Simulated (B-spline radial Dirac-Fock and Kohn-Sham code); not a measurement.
# Photoabsorption cross section of Cm²⁺ by shell

System: the Cm²⁺ ion in the configuration [Rn] 5f8.

Input of the calculation (task.json; shells as n, l, electrons):

```json
{"items": [{
  "Z": 96,
  "q": 2,
  "cfg": [[1, 0, 2], [2, 0, 2], [2, 1, 6], [3, 0, 2], [3, 1, 6], [3, 2, 10], [4, 0, 2], [4, 1, 6], [4, 2, 10], [4, 3, 14], [5, 0, 2], [5, 1, 6], [5, 2, 10], [5, 3, 8], [6, 0, 2], [6, 1, 6]],
  "A": 247,
  "rrms": 5.8153,
  "do": ["binding", "quiet", "photo"],
  "hv": [116.0, 203.0, 300.0, 400, 476.0, 600, 1000, 1486.9, 5414.7, 8047.8, 13200.0, 17479.3, 20400.0, 22162.9, 70200.0, 111000.0]
}]}
```

Launch: `python xray_run.py task.json out`

Model: Dirac-Hartree-Slater photoionisation with all multipoles and Dirac-Fock thresholds. Program: an atomic code on a B-spline grid.

Computed thresholds (eV): K 128247.8, L1 24549.7, L2 23670.0, L3 18987.6, M1 6362.8, M2 5964.2, M3 4864.2, M4 4244.5, M5 4029.5, N1 1709.0, N2 1526.4, N3 1230.9, N4 941.8, N5 888.3, N6 505.8, N7 491.8, O1 407.0, O2 332.1, O3 259.9, O4 147.7, O5 136.8, O6 20.87, O7 19.53, P1 74.60, P2 50.75, P3 38.80.

```
photon energy (eV)  total (b)  K (%)  L (%)  M (%)  N (%)  O (%)  P (%)
               116  6.107e+06      –      –      –      –   91.6    8.4
               203  1.245e+06      –      –      –      –   87.2   12.8
               300     750400      –      –      –      –   88.3   11.7
               400     790600      –      –      –      –   92.4    7.6
               476     770300      –      –      –      –   93.8    6.2
               600  3.662e+06      –      –      –   82.1   17.0    0.9
              1000  3.085e+06      –      –      –   88.1   11.4    0.6
            1486.9  1.581e+06      –      –      –   87.4   12.0    0.6
            5414.7     337400      –      –   73.0   22.3    4.4    0.3
            8047.8     139700      –      –   75.0   20.3    4.3    0.4
             13200      40020      –      –   74.8   20.1    4.6    0.5
           17479.3      19480      –      –   74.5   20.2    4.7    0.6
             20400      30390      –   57.0   32.0    8.7    2.1    0.3
           22162.9      24310      –   56.6   32.3    8.7    2.1    0.3
             70200       1984      –   74.9   18.6    5.1    1.3    0.2
            111000      581.9      –   75.0   18.4    5.0    1.3    0.2
```
